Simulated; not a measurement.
A nudged elastic band was laid between two geometries of AlH6NO3 (11 atoms, charge 0, multiplicity 1).

Level of theory: RKS B3LYP-D4/def2-SVP.

- movable images: 5
- climbing image: yes
- spring: 5.0 eV/Å²
- optimiser: quadratic models (default)
- start path: through a guess of the saddle point
- force threshold: 0.05 eV/Å
- iteration limit: 60
- end points: relaxed

Initial state:

```xyz
11
Properties=species:S:1:pos:R:3
Al 0.124 -0.500 0.008
O 1.213 -0.493 -1.341
O 0.808 -0.605 1.597
O -1.452 -1.183 -0.228
H 0.124 1.926 -0.770
N -0.378 1.458 -0.013
H 1.168 -1.165 -2.026
H 1.680 -0.983 1.742
H -1.773 -1.903 0.320
H -1.384 1.554 -0.167
H -0.131 1.895 0.877
```

Final state:

```xyz
11
Properties=species:S:1:pos:R:3
Al -0.037 -0.351 0.318
O 1.009 -0.111 -1.366
O 0.946 -1.020 1.553
O -1.239 -1.361 -0.397
H 0.641 0.814 -1.372
N -0.395 1.450 0.190
H 0.539 -0.614 -2.052
H 1.403 -0.535 2.243
H -1.566 -2.156 0.032
H -1.363 1.742 0.071
H 0.062 2.141 0.780
```

(1) What changes between the two ends?

(2) What energy profile does the band end with?

(3) What is the geometry of the highest image?

(4) What are the harmonic wavenumbers there?

## Answers

(1) Bonds broken: H5–N6. Bonds formed: O2–H5.

(2) It converged. The highest image is number 4 of 0 to 6, 0.95 eV above the first end and 0.06 eV above the last; the last end lies 0.89 eV above the first. A vibrational analysis at the climbing image gives one clearly imaginary mode, 700i cm⁻¹: a first-order saddle point. The orbitals stay closed-shell, which can raise the energy where a bond breaks towards radicals; this wasn't checked here.

| image | path coordinate (Å) | energy (eV) | H5–N6 (Å) | O2–H5 (Å) |
| --- | --- | --- | --- | --- |
| 0 | 0.00 | 0.00 | 1.02 | 2.71 |
| 1 | 0.45 | 0.03 | 1.02 | 2.43 |
| 2 | 0.90 | 0.12 | 1.03 | 2.07 |
| 3 | 1.35 | 0.42 | 1.09 | 1.62 |
| 4 | 1.80 | 0.95 | 1.46 | 1.13 |
| 5 | 2.31 | 0.90 | 1.83 | 1.01 |
| 6 | 2.83 | 0.89 | 1.98 | 1.00 |

(3) 
```xyz
11
Properties=species:S:1:pos:R:3:forces:R:3
Al -0.083 -0.412 0.328 0.00 0.00 0.00
O 1.044 -0.078 -1.196 0.00 0.00 0.01
O 0.782 -0.919 1.717 0.01 0.01 0.00
O -1.424 -1.335 -0.216 0.00 0.00 0.00
H 0.517 0.909 -1.013 -0.01 0.00 0.00
N -0.373 1.441 0.009 0.01 0.00 0.00
H 0.803 -0.483 -2.041 0.00 0.00 0.00
H 1.727 -0.831 1.861 0.00 -0.01 0.00
H -1.676 -2.171 0.185 0.00 0.00 0.00
H -1.310 1.727 -0.274 0.00 0.00 0.00
H -0.008 2.152 0.642 0.00 0.00 0.00
```

(4) 700i, 60, 130, 196, 227, 242, 271, 357, 450, 497, 535, 608, 638, 673, 693, 725, 820, 859, 927, 1507, 1543, 1945, 3523, 3605, 3835, 3932, 3945 cm⁻¹.

The run took 2.8 min on 2 threads of Arm Neoverse V2 (shared host), peak memory 0.22 GiB.
